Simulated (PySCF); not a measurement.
C₃H₉O₄Si, charge -1, singlet, geometry from GFN2-xTB (a state made from the parent by changing its charge) (in this run its highest filled SCF level lies above zero, so its values depend strongly on the basis, on diffuse functions most of all); PySCF with R2SCAN/STO-3G.

Starting point, a job that works:

The PySCF input:
```python
from pyscf import gto, scf, dft

mol = gto.Mole()
mol.atom = '''
    C    -0.280717    2.271701    0.274499
    O    -0.097605    1.297208   -0.689898
    Si    0.057916   -0.336045   -0.258671
    O     0.250470   -1.213060   -1.503094
    O    -1.245248   -0.634268    0.755269
    C    -2.447770   -0.797048    0.108669
    O     1.232541   -0.351976    0.939200
    C     2.522877   -0.239331    0.477709
    H    -0.365879    3.246103   -0.225453
    H    -1.192567    2.095166    0.860649
    H     0.562309    2.308769    0.977637
    H    -2.765289    0.130966   -0.387545
    H    -2.376718   -1.566705   -0.667132
    H    -3.213466   -1.087056    0.838986
    H     3.218364   -0.368283    1.316416
    H     2.700369    0.743637    0.018738
    H     2.734448   -0.993116   -0.287975
'''
mol.basis = 'sto-3g'
mol.charge = -1
mol.spin = 0
mol.verbose = 4
mol.build()

mf = dft.RKS(mol)
mf.xc = 'r2scan'
mf.kernel()
```

It converges to -700.88179 Eh.

Edit:
```diff
 mf.xc = 'r2scan'
-mf.kernel()
+mf.kernel
+print('E =', mf.e_tot)
```

Problem. What does the program do after this edit?

Solution. mf.kernel was named but not called. No SCF is run; the script ends without an error and prints an energy of 0.

Edit:
```diff
 mf.xc = 'r2scan'
+mf.max_cycle = 3
 mf.kernel()
```

Problem. What does the program do after this edit?

Solution. max_cycle is too small for the SCF. The run doesn't converge: `SCF not converged.`.

Edit:
```diff
 mol.charge = -1
-mol.spin = 0
+mol.spin = 1
 mol.build()
```

Problem. What does the program do after this edit?

Solution. spin was given the multiplicity 2S+1, but PySCF reads 2S. The program stops before any SCF cycle: `RuntimeError: Electron number 74 and spin 1 are not consistent`.
